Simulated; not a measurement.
CH₄AlBrO (`C[O][AlH][Br]`). The species carries charge 0 and has multiplicity 1.

Z-matrix (Å, degrees):
```
C
O 1 1.400
H 1 1.094 2 109.8
H 1 1.094 2 109.8 3 118.7
H 1 1.096 2 112.3 3 -120.6
Al 2 1.672 1 136.8 3 119.9
Br 6 2.257 2 118.8 1 0.0
H 6 1.564 2 119.7 1 -180.0
```

List the harmonic frequencies (cm⁻¹, unscaled) at PBE0-D4/def2-TZVP. (An estimate is asked.)

Computed: 83, 86, 155, 249, 406, 461, 630, 747, 1181, 1191, 1232, 1485, 1495, 1500, 2007, 3017, 3085, 3093.

Is this a minimum?

Yes, all 18 modes are real.

Give the ideal-gas thermochemistry at 298.15 K and 1 bar (rigid rotor, harmonic oscillator; point group Cs, symmetry number 1).

Zero-point energy 132.2 kJ/mol; H(298) − E = 151.3 kJ/mol; entropy 344.9 J/(mol·K), of which translation 170.4, rotation 114.1, vibration 60.4; G(298) − E = 48.5 kJ/mol. Modes under 100 cm⁻¹ are hindered rotations or soft bends, so the harmonic entropy is rough.

Wall times of runs on this molecule (8 atoms): PBE0-D4/def2-TZVP relaxation, 19 s; PBE0-D4/def2-TZVP vibrational analysis, 93 s. They ran on 4 threads of Arm Neoverse V2. The hosts were shared, so the times are rough. The program was a development build.
